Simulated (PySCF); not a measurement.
Ligand exchange on a metal centre used in film growth or etching (Nb Cl-CH3). Isolated molecules, 0 K electronic values unless said otherwise. One relaxed conformer stands for each flexible species; it need not be the lowest.

The dipole moment from two functionals at the same geometries (BP86-D3(BJ)/def2-SVP), both in PySCF: PBE-D3(BJ)/def2-TZVP and TPSSh-D3(BJ)/def2-TZVP. 

```csv
species,PBE-D3(BJ)/def2-TZVP (D),TPSSh-D3(BJ)/def2-TZVP (D)
0 of 5 Cl replaced by CH3,0.00,0.00
1 of 5 Cl replaced by CH3 ([Nb(Cl)4(CH3)]),1.23,1.35
3 of 5 Cl replaced by CH3 ([Nb(Cl)2(CH3)3]),1.53,1.63
4 of 5 Cl replaced by CH3 ([Nb(Cl)(CH3)4]),2.09,2.21
```

Over these rows, drawn at random from the members with no instability flagged (it was tested for open shells, ions and some series alone), PBE minus TPSSh-D3(BJ): mean -0.09 D, from -0.13 D to 0.00 D.
